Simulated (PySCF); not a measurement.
Ga2(mu-H)2(F)4 (F₄Ga₂H₂), SMILES [F][GaH][F].[F][GaH][F] (of the two monomers; the molecule is their bridged dimer), neutral, multiplicity 1.

Coordinates come from a TPSSh-D3(BJ)/def2-SVP optimisation. The isomer is the one that the SMILES or the coordinates give; other isomers of the formula were not compared.

Calculation: PBE0/def2-TZVP (PySCF).

Symmetry labels are those of the subgroup C2h that the program uses (full group C2h).

**Question.** List the valence orbital energies around the gap with their symmetry. (Estimate from the structure and the level; the computed values follow.)

**Answer.** 
```
orbital  symmetry  energy (eV)
-------  --------  -----------
HOMO−7         Au       -12.38
HOMO−6         Bu       -12.25
HOMO−5         Ag       -11.41
HOMO−4         Au       -11.21
HOMO−3         Bu       -11.20
HOMO−2         Bg       -11.07
HOMO−1         Ag       -10.67
HOMO           Bu       -10.30
LUMO           Ag        -0.78
LUMO+1         Au        -0.64
LUMO+2         Bu         0.07
LUMO+3         Bg         0.48
```
